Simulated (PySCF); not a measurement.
Several orderings of computed values.

All species are isolated and taken at one optimised geometry, non-relativistic unless stated; the electronic structure was computed with PySCF and density fitting.

Dipoles, sizes and rotational constants follow the conformer. The torsions of the flexible species, by atom-mapped SMILES:
- `[CH3:1][C@H:2]([CH:3]=[O:4])[O:5][SiH2:6][N:7]([CH3:8])[SiH3:9]`: C1–C2–C3–O4 -117°, C1–C2–O5–Si6 108°, C2–O5–Si6–N7 -173°, O5–Si6–N7–C8 35°
- `[CH3:1][NH:2][C:3]([CH3:4])([CH3:5])[SiH2:6][NH:7][SiH2:8][F:9]`: C1–N2–C3–C4 -179°, N2–C3–Si6–N7 86°, C3–Si6–N7–Si8 -176°, Si6–N7–Si8–F9 -27°
- `[CH3:1][SiH2:2][NH:3][C:4](=[O:5])[C@@H:6]([CH3:7])[O:8][SiH3:9]`: C1–Si2–N3–C4 -179°, Si2–N3–C4–O5 0°, N3–C4–C6–C7 76°, C4–C6–O8–Si9 -21°
- `[CH3:1][CH2:2][O:3][Si@@H:4]([OH:5])[C@H:6]1[CH2:7][SiH2:8][NH:9]1`: C1–C2–O3–Si4 -173°, C2–O3–Si4–O5 52°, O3–Si4–C6–C7 175°, H–O5–Si4–O3 159°
- `[CH3:1][SiH2:2][O:3][Si@@H:4]([OH:5])[C@H:6]1[CH2:7][CH2:8][NH:9]1`: C1–Si2–O3–Si4 -34°, Si2–O3–Si4–O5 75°, O3–Si4–C6–C7 73°, H–O5–Si4–O3 60°

The conformers of `C=C1CC[SiH2]O[SiH2][SiH2]1`, `C=CS[Si@@H](S)CC(F)(F)F` and `CCOCC(=O)[Si@H](N)[SiH3]` aren't listed.

Problem. Rank by dipole moment, highest first (PBE0/pcSseg-1 at GFN2-xTB geometries).
A. `CNC(C)(C)[SiH2]N[SiH2]F`
B. `[C@H]1([Si@@H](O[SiH2]C)O)CCN1`
C. `C[SiH2]NC(=O)[C@@H](C)O[SiH3]`
D. `[C@H](O[SiH2]N([SiH3])C)(C=O)C`
E. `CCO[Si@@H](O)[C@H]1C[SiH2]N1`

Solution. C (5.08 D), D (4.05 D), A (3.26 D), B (1.43 D), E (0.64 D).

Problem. Give the two extremes of that set in atomic units.

Solution. `CCO[Si@@H](O)[C@H]1C[SiH2]N1`: 0.25 au; `C[SiH2]NC(=O)[C@@H](C)O[SiH3]`: 2.00 au.

Problem. Rank by HOMO energy, lowest first (PBE0/pcSseg-1 at GFN2-xTB geometries).
A. `C(C([Si@H](N)[SiH3])=O)OCC`
B. `C[SiH2]O[Si@@H](O)[C@H]1CCN1`
C. `C[SiH2]NC(=O)[C@@H](C)O[SiH3]`
D. `C=C1CC[SiH2]O[SiH2][SiH2]1`
E. `C=CS[Si@@H](S)CC(F)(F)F`
F. `CCO[Si@@H](O)[C@H]1C[SiH2]N1`

Solution. C (-7.63 eV), D (-7.49 eV), E (-6.96 eV), A (-6.44 eV), F (-6.27 eV), B (-6.06 eV).

Problem. By how much do the two ends of that ranking differ?

Solution. By 1.57 eV, between `C[SiH2]O[Si@@H](O)[C@H]1CCN1` and `C[SiH2]NC(=O)[C@@H](C)O[SiH3]`.

Problem. Rank by HOMO–LUMO gap, highest first (PBE0/pcSseg-1 at GFN2-xTB geometries).
A. `C[SiH2]NC(=O)[C@@H](C)O[SiH3]`
B. `C=CS[Si@@H](S)CC(F)(F)F`
C. `CCO[Si@@H](O)[C@H]1C[SiH2]N1`
D. `CCOCC(=O)[Si@H](N)[SiH3]`

Solution. A (7.64 eV), B (6.45 eV), C (6.32 eV), D (5.27 eV).

Problem. By how much do the two ends of that ranking differ?

Solution. By 2.37 eV, between `C[SiH2]NC(=O)[C@@H](C)O[SiH3]` and `CCOCC(=O)[Si@H](N)[SiH3]`.

Cost: 8 timed runs behind this (PBE0/pcSseg-1 NMR shielding; inputs of 17 to 24 atoms) needed 58 s to 1.8 min of wall time each (median 93 s), on one thread of various Arm Neoverse and Intel Xeon processors. The hosts were shared with other jobs.
